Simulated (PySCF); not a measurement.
Core-level binding energies of (H2Al-mu-OMe)2

Compound: (H2Al-mu-OMe)2, C₂H₁₀Al₂O₂.
Geometry (PBE0-D3(BJ)/def2-SVP, Å), atoms numbered from 1 in this order:
```
atom  x, y, z in Å
Al1   -0.4267    1.2362    0.5798
H2    -1.9784    1.3959    0.8984
H3     0.5987    2.4107    0.8979
O4    -0.1271    0.4745   -1.0935
C5    -0.4311    0.9534   -2.3843
Al6    0.4955   -1.2036   -0.5707
H7     2.0400   -1.4001   -0.8974
H8    -0.5690   -2.3477   -0.8770
O9     0.2175   -0.4327    1.1037
C10    0.3899   -0.9846    2.3893
H11   -0.7590    2.0026   -2.3334
H12   -1.2402    0.3588   -2.8387
H13    0.4587    0.9033   -3.0318
H14    1.4597   -1.0453    2.6462
H15   -0.0476   -1.9946    2.4355
H16   -0.1152   -0.3608    3.1425
```

Computed, not measured: delta-SCF UKS SCAN, pcX-2 on the ionised atom, pcseg-1 elsewhere, spin-free X2C (PySCF 2.14.0). Vertical ΔSCF values, vacuum level as zero.

Problem. List the computed XPS lines with their assignment.

Solution. 
| atom(s) | bonded to | level | binding energy (eV) | count |
| --- | --- | --- | --- | --- |
| C5/C10 | O and 3 H | C 1s | 293.01 | 2 |
| O4/O9 | C and 2 Al | O 1s | 538.80 | 2 |
| Al1/Al6 | 2 O and 2 H | Al 1s | 1566.81 | 2 |

Problem. Which photon energy gives electrons from Al 1s of Al1/Al6 a kinetic energy of 50 eV, and what is their de Broglie wavelength?

Solution. hν = 1566.81 + 50 = 1616.81 eV, recoil neglected; λ = 12.264 Å/√(E/eV) = 1.73 Å.

Problem. Which effective nuclear charge Zeff reproduces each element's mean 1s value in the hydrogen-like formula E = 13.606 eV × Zeff²?

Solution. C (Z = 6): mean 293.0 eV, Zeff = 4.64, Z − Zeff = 1.36; O (Z = 8): mean 538.8 eV, Zeff = 6.29, Z − Zeff = 1.71; Al (Z = 13): mean 1566.8 eV, Zeff = 10.73, Z − Zeff = 2.27. Means run over the listed sites, weighted by atom count.

One atom of each set of topologically equivalent atoms was ionised and stands for the set; in this conformer not all members are related by symmetry, and their own values weren't computed. The structure is a single PBE0-D3(BJ)/def2-SVP conformer in the gas phase; no vibrational or solvent corrections.

Time and hardware: the PySCF run behind this (16 atoms in its input) took 43 s (wall time) on one thread of Arm Neoverse V2, with a peak memory of 0.68 GiB. The host was shared with other jobs.
